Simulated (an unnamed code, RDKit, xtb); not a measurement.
Molecule: selenium dioxide, SeO2, charge 0, multiplicity 1. SMILES: O=[Se]=O

Atoms: O1, Se2, O3. Bonds: O1-Se2, Se2-O3.

Optimised bond lengths (Å) and angles (degrees) at several levels: GFN-FF with xtb; SVWN5/def2-TZVP with the unnamed code; B3LYP-D3(BJ)/def2-TZVP with the unnamed code; PBE0/def2-TZVP with the unnamed code; wB97X-V/def2-TZVP with the unnamed code; MP2/def2-TZVP with the unnamed code.

```json
[
 {"coordinate": "O1-Se2", "GFN-FF": "1.649", "SVWN5/def2-TZVP": "___", "B3LYP-D3(BJ)/def2-TZVP": "1.612", "PBE0/def2-TZVP": "1.599", "wB97X-V/def2-TZVP": "1.593", "MP2/def2-TZVP": "1.625"},
 {"coordinate": "Se2-O3", "GFN-FF": "1.649", "SVWN5/def2-TZVP": "___", "B3LYP-D3(BJ)/def2-TZVP": "1.612", "PBE0/def2-TZVP": "1.599", "wB97X-V/def2-TZVP": "1.593", "MP2/def2-TZVP": "1.625"},
 {"coordinate": "O1-Se2-O3", "GFN-FF": "108.3", "SVWN5/def2-TZVP": "113.8", "B3LYP-D3(BJ)/def2-TZVP": "113.8", "PBE0/def2-TZVP": "113.8", "wB97X-V/def2-TZVP": "113.6", "MP2/def2-TZVP": "114.6"}
]
```

Problem. Some entries are withheld; supply them.

Solution. 
- O1-Se2, SVWN5/def2-TZVP: 1.613
- Se2-O3, SVWN5/def2-TZVP: 1.613
